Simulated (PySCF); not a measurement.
## Core levels of SMILES [H][Tc](<-[C-]#[O+])(<-[C-]#[O+])(<-[C-]#[O+])(<-[C-]#[O+])<-[C-]#[O+], C₅HO₅Tc

Cartesian coordinates in Å; atom numbers follow the order of the lines, from 1:
```xyz
12

Tc    0.011   -0.007    0.088
H     0.000   -0.007    1.793
C     0.015   -0.007   -1.896
O     0.012   -0.008   -3.039
C     1.984    0.013    0.291
O     3.110    0.024    0.462
C    -1.964   -0.026    0.273
O    -3.091   -0.036    0.436
C    -0.010    1.962    0.313
O    -0.021    3.084    0.510
C     0.030   -1.977    0.311
O     0.040   -3.099    0.508
```

Method: core levels at PBE0/pcSseg-1 (x2c-TZVPall-2c with s functions decontracted on Tc), gas phase, Gaussian nuclear model, PBE0-D3(BJ)/def2-SVP geometry; PySCF 2.14 with density-fitted X2C routines.

Spinor energies are not binding energies: they lack relaxation and carry the functional's self-interaction error, while the splittings of deep shells compare well with spectra.

List the spinor energies −ε of Tc1 between 25 eV and 9 keV with their spin–orbit splittings (spin–orbit X2C-1e with SNSO screening).

Results:


```json
{"shell": "2s", "−ε (eV)": "3002.6", "splitting (eV)": ""}
{"shell": "2p1/2", "−ε (eV)": "2766.1", "splitting (eV)": "118.03"}
{"shell": "2p3/2", "−ε (eV)": "2648.1", "splitting (eV)": ""}
{"shell": "3s", "−ε (eV)": "530.5", "splitting (eV)": ""}
{"shell": "3p1/2", "−ε (eV)": "439.3", "splitting (eV)": "20.01"}
{"shell": "3p3/2", "−ε (eV)": "419.3", "splitting (eV)": ""}
{"shell": "3d3/2", "−ε (eV)": "258.27", "splitting (eV)": "3.77"}
{"shell": "3d5/2", "−ε (eV)": "254.50", "splitting (eV)": ""}
{"shell": "4s", "−ε (eV)": "76.37", "splitting (eV)": ""}
{"shell": "4p1/2", "−ε (eV)": "49.27", "splitting (eV)": "2.96"}
{"shell": "4p3/2", "−ε (eV)": "46.30", "splitting (eV)": ""}
```

The PySCF run behind this (12 atoms in its input) needed 7 min of wall time on one thread of Intel Xeon Platinum 8488C, with a peak memory of 1.9 GiB. The host was shared with other jobs, which can slow a run.
